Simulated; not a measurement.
The gradient vanishes at this geometry of [stibine]+.

```xyz
4

Sb    -0.0135     0.0120     0.3919
H     -1.0203    -1.2012    -0.1293
H     -0.5187     1.4812    -0.1940
H      1.5525    -0.2920    -0.0687
```
Charge +1, spin multiplicity 2.

Problem. Is this stationary point a minimum or a saddle point for Hartree-Fock/def2-TZVP with def2 ECPs, unrestricted? Give the evidence from the Hessian.

Solution. Minimum. Harmonic wavenumbers (cm⁻¹): 733, 834, 834, 2199, 2236, 2236. At this point <S²> = 0.75. Spin–orbit coupling is left out, which matters for heavy atoms.
